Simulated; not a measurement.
Reactions of C₄H₈N₂ (`CNCC=C=N`).

Program: an electronic-structure code. Geometries: PBE0-D4/def2-TZVP. ΔE: electronic, gas phase. CCSD(T)/CBS is the MP2 limit (def2-TZVPP, def2-QZVPP) plus CCSD(T) − MP2 in def2-TZVPP, frozen cores. This one scheme is used for every species, atoms too. Open shells (•) are unrestricted, without spin–orbit coupling. Spin–orbit coupling would lower the free atoms: a little for C. Each species was taken in one conformer, which may not be the lowest.

(1) Order these by ΔE at CCSD(T)/CBS, lowest first. (Best estimate.)
A. `CNCC=C=N` + H₂ → `CC=C=N` + CH₃NH₂
B. `CNCC=C=N` + H–F → `N=C=CF` + `CNC`
C. `CNCC=C=N` + H–F → `N=C=CCF` + CH₃NH₂
D. `CNCC=C=N` + CH₃NH₂ → `CNCNC` + `C=C=N`
E. `CNCC=C=N` → 4 C• + 8 H• + 2 N•
F. `CNCC=C=N` → `C/N=C\C=N\C`
G. `CNCC=C=N` + `CCC` → `CCCCNC` + `C=C=N`
H. `CNCC=C=N` + `[OH][AlH2]` → `N=C=C[O][AlH2]` + `CNC`

Largest T1 diagnostic: 0.015, for `N=C=C[O][AlH2]`.

Results:

(1) A (-77.8 kJ/mol), F (-28.2 kJ/mol), G (+2.8 kJ/mol), D (+16.2 kJ/mol), C (+36.3 kJ/mol), H (+82.3 kJ/mol), B (+102.9 kJ/mol), E (+5583.7 kJ/mol).

Wall times of runs on species here: PBE0-D4/def2-TZVP vibrational analysis (12 runs), 0.15 s to 3.2 min each. They ran on 2 to 4 threads of various Arm Neoverse and Intel Xeon processors (where recorded). Some shared hosts; development build.
